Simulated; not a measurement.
`CC[Si](O)(F)F` → `O[SiH](F)F` + `C=C`  (β-hydride elimination)

Program: an electronic-structure code. Geometries: PBE0-D4/def2-TZVP. ΔE: electronic, gas phase. CCSD(T)/CBS is the MP2 limit (def2-TZVPP, def2-QZVPP) plus CCSD(T) − MP2 in def2-TZVPP, frozen cores. This one scheme is used for every species. One conformer a species, not always the lowest.

```tsv
species	CCSD(T)/CBS(def2) energy (Eh)
`CC[Si](O)(F)F`	-643.77545
`O[SiH](F)F`	-565.23707
`C=C`	-78.48111
```

Question: Work out ΔE.

Answer: ΔE = (-565.23707) + (-78.48111) − (-643.77545) = 0.05727 Eh = +35.9 kcal/mol.

Largest T1 diagnostic among the species: 0.011.

Leaving LDA and LC-ωPBE aside and taking each functional with its dispersion term where it has one, the values, not all of them listed here, spread over 8.6 kcal/mol, from BLYP-D4 to PBE0-D4. LDA lies +10.3 kcal/mol from PBE without D4. From PBE to PBE0 (25 % exact exchange), in def2-TZVPP and without D4, ΔE moves by +2.8 kcal/mol.

Wall times of runs on species here: PBE0-D4/def2-TZVP vibrational analysis (3 runs), 12 s to 3.2 min each. They ran on 2 to 4 threads of AMD EPYC 7R13 or Arm Neoverse V2 (where recorded). Some shared hosts; development build.
